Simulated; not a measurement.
Reactions of CH$_{9}$NO$_{2}$Si$_{2}$, SMILES `CN([SiH3])[SiH](O)O`.

Gas-phase electronic energies from the program, PBE0-D4/def2-TZVP geometries. CBS: MP2 limit from def2 TZ/QZ plus the TZ coupled-cluster correction, frozen cores. This one scheme is used for every species. Double bonds are as drawn, so ΔE can hold a change between cis and trans. Functionals use def2-TZVPP. B3LYP here is the variant with VWN-RPA as its local correlation; programs differ in this. One conformer a species, not always the lowest.

```
                                                                       reaction  PBE-D4 (kcal/mol)  B3LYP-D4 (kcal/mol)  ωB97M-V (kcal/mol)
`CN([SiH3])[SiH](O)O` + `C=C(F)[SiH3]` → `C=C(F)[SiH](O)O` + `CN([SiH3])[SiH3]`                4.7                  4.3                 4.5
             `CN([SiH3])[SiH](O)O` + `C=COCC` → `CN([SiH3])[SiH2]O` + `C=COCCO`               44.9                 47.0                47.4
                        `CN([SiH3])[SiH](O)O` + H–F → `O[SiH](O)F` + `CN[SiH3]`              -19.3                -21.0               -20.8
                    `CN([SiH3])[SiH](O)O` + `CCN` → `CCN[SiH3]` + `CN[SiH](O)O`                0.9                  0.5                 0.9
                        `CN([SiH3])[SiH](O)O` + H₂S → `O[SiH](O)S` + `CN[SiH3]`                1.1                  3.3                 3.4
          `CN([SiH3])[SiH](O)O` + `C/C=C/N` → `C/C([SiH3])=C\N` + `CN[SiH](O)O`                6.8                  8.6                 8.8
```

**Question.** Give the CCSD(T)/CBS values in the same order. (An estimate is asked.)

**Answer.** The calculation gave: 4.6, 48.0, -19.7, 1.0, 3.7, 9.0 kcal/mol.

Largest T1 diagnostic: 0.013, for `C=C(F)[SiH3]`.

Wall-clock times of runs on species here (2 to 15 atoms): PBE-D4/def2-TZVPP single point (17 runs), 0.2 to 9.5 s each on 2 to 4 threads, plus one NVIDIA H100 GPU for 3 of the runs; PBE0-D4/def2-TZVP vibrational analysis (12 runs), 1.2 s to 5 min each on 2 to 4 threads. They ran on various AMD EPYC, Arm Neoverse and Intel Xeon processors (where recorded). Some hosts and some GPUs were shared, and the program was a development build.
